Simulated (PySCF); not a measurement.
A PySCF script (with the pyscf-properties extension) for the NMR shieldings of `BNC[C@H](C)C(F)(F)F`, C₄H₉BF₃N, on a GFN2-xTB geometry:

```python
import basis_set_exchange as bse
import numpy as np
from pyscf import gto, dft
from pyscf.prop import nmr

atoms = """
B     2.653404    0.300152    0.644768
N     1.722145   -0.495177    0.011026
C     0.387217   -0.801201    0.458499
C    -0.675753   -0.139088   -0.443871
C    -0.625998    1.383488   -0.343970
C    -2.056978   -0.637652   -0.047948
F    -2.175845   -1.970607   -0.181063
F    -2.365867   -0.357271    1.225742
F    -3.028945   -0.100936   -0.801758
H     3.693082    0.461775    0.132933
H     2.376341    0.790957    1.670465
H     1.932422   -0.925762   -0.878455
H     0.229085   -1.886969    0.461404
H     0.270079   -0.430087    1.478742
H    -0.519656   -0.453457   -1.482426
H    -1.319383    1.838895   -1.046932
H     0.381654    1.725673   -0.564818
H    -0.885765    1.703584    0.662683
"""
names = dict.fromkeys(["B", "N", "C", "F", "H"], "pcSseg-1")
basis = {el: gto.basis.parse(bse.get_basis(n, elements=[el], fmt="nwchem")) for el, n in names.items()}
mol = gto.M(atom=atoms, basis=basis, charge=0, verbose=0)
mf = dft.RKS(mol, xc="PBE0")
mf.grids.level = 2
mf.grids.alignment = dft.numint.BLKSIZE   # the property module wants whole blocks of grid points
mf.conv_tol = 1e-9
mf.kernel()

calc = nmr.RKS(mf)   # GIAO
C = mf.mo_coeff
Co = C[:, mf.mo_occ > 0]
resp = mf.gen_response(singlet=True, hermi=2)
def vind(x):   # induced exchange potential for any number of trial vectors
    d = np.einsum("pi,xij,qj->xpq", C, 2 * x.reshape(-1, C.shape[1], Co.shape[1]), Co, optimize=True)
    return np.einsum("xpq,pi,qj->xij", resp(d - d.transpose(0, 2, 1)), C, Co, optimize=True).ravel()
mo1, _ = nmr.rhf.solve_mo1(calc, with_cphf=vind)
sigma = calc.kernel(mo1)
for i, s in enumerate(sigma):   # ppm
    w = np.linalg.eigvalsh((s + s.T) / 2)
    print("%2d %-2s iso %8.1f  s11 %8.1f  s22 %8.1f  s33 %8.1f" % (i, mol.atom_pure_symbol(i), w.mean(), *w))
```

Problem. Give the expected output.

Solution. 
```
 0 B  iso     63.1  s11     28.8  s22     42.8  s33    117.9
 1 N  iso    122.0  s11     11.8  s22    146.3  s33    207.9
 2 C  iso    132.4  s11    111.7  s22    128.1  s33    157.5
 3 C  iso    140.8  s11    126.4  s22    135.4  s33    160.7
 4 C  iso    175.1  s11    162.4  s22    173.8  s33    189.1
 5 C  iso     50.3  s11     43.6  s22     49.1  s33     58.4
 6 F  iso    260.5  s11    167.6  s22    266.3  s33    347.7
 7 F  iso    271.9  s11    186.5  s22    285.8  s33    343.5
 8 F  iso    255.9  s11    166.1  s22    258.4  s33    343.3
 9 H  iso     27.0  s11     24.8  s22     27.0  s33     29.3
10 H  iso     27.0  s11     23.8  s22     27.0  s33     30.3
11 H  iso     27.3  s11     21.4  s22     28.2  s33     32.1
12 H  iso     27.8  s11     22.0  s22     29.7  s33     31.6
13 H  iso     28.6  s11     24.3  s22     29.7  s33     31.9
14 H  iso     29.8  s11     27.2  s22     28.4  s33     33.7
15 H  iso     30.3  s11     25.3  s22     28.4  s33     37.3
16 H  iso     30.2  s11     24.8  s22     30.0  s33     35.7
17 H  iso     30.8  s11     27.0  s22     28.8  s33     36.6
```

These numbers come from an equivalent density-fitted implementation of the same equations, which agrees with the script to about 0.01 ppm for H and up to a few tenths of a ppm for heavy atoms, so last digits may differ.

Size and cost of the density-fitted run: 198 basis functions, 33 s wall time on 1 thread of an Arm Neoverse V2, shared host; peak memory 0.87 GiB.
